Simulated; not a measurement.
All-electron atom: Th51+ in [Kr] 4d3.

Calculated with a radial shooting solver on a logarithmic mesh with Libxc functionals: scalar-relativistic Kohn-Sham, PBEsol, spin-polarised, spherical densities, finite nucleus; open shells are filled with parallel spins first (spin-orbit coupling, left out, can overturn this in heavy ions); Fermi nuclear charge, rms radius 5.7848 fm.

Energy parts (eV):
total: -667494.25
kinetic: 785309.32
electron-nucleus: -1574819.34
Hartree: 131249.70
exchange-correlation: -9233.92

Orbitals (lengths in bohr, moments of r in powers of bohr; <r^-3> diverges for s and p1/2):
orbital  occ.  eigenvalue (eV)      <r^2>       <r^4>      <r>  <r^-3>
1s up       1        -112521.3  0.0002787   2.204e-07  0.01411       -
1s down     1        -112521.2  0.0002787   2.204e-07  0.01411       -
2s up       1        -23021.75   0.004170  0.00003039  0.05921       -
2s down     1        -23017.25   0.004170  0.00003039  0.05921       -
2p up       3        -19713.49   0.003683  0.00002702  0.05483   43310
2p down     3        -19709.63   0.003683  0.00002701  0.05482   43320
3s up       1        -7663.382    0.02615    0.001023   0.1512       -
3s down     1        -7660.793    0.02613    0.001021   0.1511       -
3p up       3        -6732.804    0.02756    0.001176   0.1542   10730
3p down     3        -6729.941    0.02754    0.001173   0.1542   10730
3d up       5        -5919.687    0.02268   0.0008796   0.1396    1220
3d down     5        -5915.706    0.02266   0.0008779   0.1396    1220
4s up       1        -3545.193     0.1043     0.01512   0.3046       -
4s down     1        -3533.773     0.1044     0.01514   0.3046       -
4p up       3        -3203.807     0.1145     0.01843   0.3181    3576
4p down     3        -3192.579     0.1147     0.01848   0.3183    3571
4d up       3        -2881.285     0.1139     0.01888   0.3157   400.1
4d down     0        -2870.014     0.1141     0.01895   0.3158   399.9

The highest occupied level is 4d up at -2881.3 eV. The density falls to 0.001 e/bohr^3 at r = 0.86 bohr. Summed over all electrons, <r^2> = 1.714 bohr^2, which gives a Langevin (diamagnetic) susceptibility term of -1.36 x 10^-6 cm^3/mol. The electron density at the nucleus is 5.722e+06 e/bohr^3 (large components only).

Timing: the run behind this took 0.17 s (wall time) on one thread (processor not recorded).
